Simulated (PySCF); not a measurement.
PySCF input:

```python
from pyscf import gto, scf, dft

mol = gto.M(
    atom='''
    F    -0.67566523   -0.86675447   -1.05113861
    C    -0.53150033   -0.06471911   -0.00882361
    F    -0.72804288   -0.73213894    1.11651482
    Cl    0.93072794    0.86931502   -0.03149672
    ''',
    basis='def2-tzvpd',
    charge=0,
    spin=1,
    verbose=4,
)

mf = scf.UHF(mol).density_fit(auxbasis='def2-universal-jkfit')
mf.conv_tol = 1e-9
mf.max_cycle = 100
mf.max_memory = 1500
mf.kernel()
if not mf.converged:
    mf = mf.newton()
    mf.kernel(mf.make_rdm1())
for _ in range(2):
    mo, _, stable, _ = mf.stability(return_status=True)
    if stable:
        break
    mf.kernel(mf.make_rdm1(mo, mf.mo_occ))
mf.analyze()
```

Task: Which total energy does the run end on?

Result: -696.30344 Eh (HF/def2-TZVPD).

It need not be the lowest isomer of its formula.
